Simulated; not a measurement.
Values are calculated unless marked as measured or tabulated.
Ra31+, 57 electrons, occupied as [Kr] 4d10 4f10.75 5p0.25 (fractional occupations, a model configuration). Level of theory: scalar-relativistic Kohn-Sham, r2SCAN, spin-polarised, spherical densities, finite nucleus; open shells are filled with parallel spins first (spin-orbit coupling, left out, can overturn this in heavy ions); meta-GGA in the generalised Kohn-Sham scheme; Fermi nuclear charge, rms radius 5.7211 fm (a radial shooting solver on a logarithmic mesh with Libxc functionals).

Local quantities along the radius. ELF = 1/(1 + alpha^2) is the electron localisation function; alpha = (tau - tau_W)/tau_unif compares the Pauli kinetic energy density with that of the uniform gas (summed over spins). tau is taken from the large components.

```
   r/bohr * ELF (the largest magnitude, 1, reaches the edge; | marks zero)
 0.000647 |                                                      *
0.0008425 |                                                      *
 0.001097 |                                                      *
 0.001417 |                                                      *
 0.001845 |                                                      *
 0.002384 |                                                      *
 0.003104 |                                                      *
 0.004042 |                                                      *
 0.005221 |                                                      *
 0.006798 |                                                     *
 0.008781 |                                                   *
  0.01143 |                                            *
  0.01489 |                             *
  0.01923 |                  *
  0.02504 |                     *
  0.03235 |                                *
  0.04212 |                                        *
  0.05485 |                                   *
  0.07085 |                     *
  0.09226 |                      *
   0.1192 |                                   *
   0.1552 |                                    *
   0.2021 |                 *
    0.261 |                       *
   0.3399 |                                       *
   0.4391 |                                     *
   0.5717 |                  *
   0.7444 |  *
   0.9616 *
    1.252 *
    1.617 *
```

On this mesh the ELF has minima near r = 0.022, 0.081, 0.23 bohr, which separate the shells, and maxima near 0.042 (0.74), 0.14 (0.71), 0.39 (0.74).

The calculation behind this needed 0.26 s on one thread (processor not recorded).
